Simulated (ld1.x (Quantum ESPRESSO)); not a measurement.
**PBEsol TM dataset for europium (Eu), scalar-relativistic all-electron reference.**

ld1.x (Quantum ESPRESSO) 7.5 input, shortened:

```
&input
   title='Eu', zed=63., rel=1, dft='PBESOL', iswitch=3,
   config='[Xe] 4f6 5d1 6s1 6p0'
 /
 &inputp
   pseudotype=2, tm=.true., lloc=2,
   nlcc=.true., new_core_ps=.true., rcore=1.35
 /
3
5S  1  0   2.00   0.00  2.05  2.05  0.0
5P  2  1   6.00   0.00  2.55  2.55  0.0
5D  3  2   1.00   0.00  3.00  3.00  0.0
 &test
   configts(1)='5s2 5p6 5d1 6s1 6p0'
 /
```

Occupied shells without a wave of their own: 6s. They enter only through the test configuration that unscreens the potential, and ld1.x also counts them in the model core charge.

All-electron outer shells of the reference configuration (PBEsol, scalar-relativistic, ld1.x):

```
shell  level (eV)  outermost node (bohr)  outermost maximum (bohr)
   5s      -54.54                   0.67                      1.21
   5p      -32.93                   0.72                      1.38
   4f      -14.69                      –                      0.59
   6s       -9.17                   1.63                      3.26
   5d       -8.49                   0.81                      1.95
   6p       -5.67                   1.93                      4.08
```

(1) Estimate the cutoffs (Ry, on a coarse ladder) from which the occupation-weighted sum of valence levels, in a spherical-Bessel basis at the reference potential, stays within 10 and 1 mRy of its value at 400 Ry.

(2) What does a ghost test show?

(3) Tests: 5s2 5p6 5d1 6s2 6p0; 5s2 5p6 5d1 6s0 6p0; 5s2 5p6 5d0 6s0 6p0; 5s1 5p6 5d1 6s2 6p0; 5s2 5p6 5d1 6s1.5 6p0; 5s2 5p6 5d2 6s0 6p0; 5s2 5p6 5d1 6s1 6p1. Which has the largest error in its energy relative to the reference configuration, and how large is it?

Answers

(1) 35 Ry and 45 Ry.

(2) No extra level below or beside the all-electron valence levels (s, p, d, f tested).

(3) 5s1 5p6 5d1 6s2 6p0, with -1326 meV (all-electron minus pseudo) on +47.20 eV.

ld1.x takes every shell without a wave as core, so the model core holds the 6s electrons as well and exchange and correlation see them twice. This cancels in the reference configuration, but the file is broken for other ones, and its errors say nothing about a proper core correction.

Time and hardware: the calculation behind this took 1.6 s of wall time on one thread (processor not recorded).
